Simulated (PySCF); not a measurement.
Compound: C8H10NP.
Atom-mapped SMILES: `[CH2:1]=[CH:2][c:3]1[p:4][cH:5][cH:6][n:7]1[CH:8]1[CH2:9][CH2:10]1`

NICS = −σ at a ghost point: NICS(0) at the centroid of the ring atoms, NICS(1) 1 Å to either side along the normal of their mean plane, zz for the tensor component along that normal. Level: GIAO PBE0/pcSseg-1 (PySCF, non-relativistic, gas phase) on the GFN2-xTB geometry, one conformer.

Rings: 1. C3–P4–C5–C6–N7; 2. C8–C9–C10.

```json
{"set": "P", "NICS(0)": "-11.3", "NICS(1), two faces": "-10.4 / -10.0", "NICS(1)zz, two faces": "-23.7 / -23.9"}
{"set": "Q", "NICS(0)": "-41.8", "NICS(1), two faces": "-7.7 / -8.8", "NICS(1)zz, two faces": "-16.6 / -23.3"}
```

Task: Which set (ppm) belongs to which ring?

Result: P = 1, Q = 2.
- 1 (5-membered ring with N and P; formal bonds all aromatic): mean NICS(1)zz -23.8 ppm, shielded.
- 2 (3-membered carbocycle; formal bonds all single): mean NICS(1)zz -19.9 ppm, shielded. C8, C9, C10 have four or more neighbours, so the value isn't read as a sign of a π ring current.

Task: How do the rings differ in shape?

Result: 
```tsv
ring	bond lengths (Å)	rms pucker (Å)	HOMA	nearest outside atom to a NICS(1) probe (Å)
1	1.741, 1.754, 1.362, 1.356, 1.369	0.00	0.81	hydrogen 2.48
2	1.500, 1.497, 1.502	0.00	–	hydrogen 1.45
```

HOMA = 1 − mean of α(R − Ropt)² over the ring bonds, with Krygowski's 1993 parameters (CC: Ropt 1.388 Å, α 257.7 Å⁻²; CN: Ropt 1.334 Å, α 93.52 Å⁻²; CP: Ropt 1.698 Å, α 118.91 Å⁻²). A dash marks a ring with a four-coordinate atom, a triple bond, no multiple bond or a kind of bond without parameters.

The values belong to the conformer `[CH2:1]=[CH:2][c:3]1[p:4][cH:5][cH:6][n:7]1[CH:8]1[CH2:9][CH2:10]1`: C1–C2–C3–P4 6°, C6–N7–C8–C9 -47°.

Time and hardware: the PBE0/pcSseg-1 NMR shielding run behind this (20 atoms in its input) needed 2.4 min (wall time) on one thread (processor not recorded).
